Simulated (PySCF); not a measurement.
Bonds: Ru1-C2, Ru1-C3, Ru1-C4, Ru1-C5, Ru1-C6, Ru1-C12, Ru1-C14, Ru1-Sb16, C2-C3, C2-C6, C3-C4, C4-C5, C5-C6, C12-O13, C14-O15. C2 carries H7; C3 carries H8; C4 carries H9; C5 carries H10; C6 carries H11; Sb16 carries H17, H18, H19.

Total charge +1.

Geometry: PBE0-D3(BJ)/def2-SVP; GIAO absolute shieldings from PySCF 2.14, gas phase, scalar relativity only through the core potential, averaged over equivalent atoms.

At wB97X-D/pcSseg-1 (def2-TZVP on Ru, def2-TZVP on Sb) (283 basis functions, 77 s wall time on 1 thread of an AMD EPYC 9B45, shared host):
```csv
atoms,σ (ppm)
C12/C14,-35.6
C2/C3/C4/C5/C6,93.2
H7/H8/H9/H10/H11,25.97
H17/H18/H19,26.13
O13/O15,-103.9
```

Task: What do these become at PBE0/pcSseg-1 (def2-TZVP on Ru, def2-TZVP on Sb)?

Result: 
```tsv
atoms	σ at PBE0/pcSseg-1 (def2-TZVP on Ru, def2-TZVP on Sb)	change
C12/C14	-33.1	+2.5
C2/C3/C4/C5/C6	92.8	-0.4
H7/H8/H9/H10/H11	25.81	-0.16
H17/H18/H19	25.86	-0.27
O13/O15	-100.3	+3.6
```

The largest change is at O13/O15 (oxygen bonded to C). Cost: 283 basis functions, 70 s wall time on 1 thread of an AMD EPYC 9B45, shared host.

Ru, Sb is described by an effective core potential, so it has no shielding of its own here; spin–orbit effects on the atoms bonded to it, which can be large, are absent, and the values of these neighbours are rough. The averaged C atoms aren't alike in the static structure (σ from 83 to 101 ppm); the average presumes fast exchange among these sites.
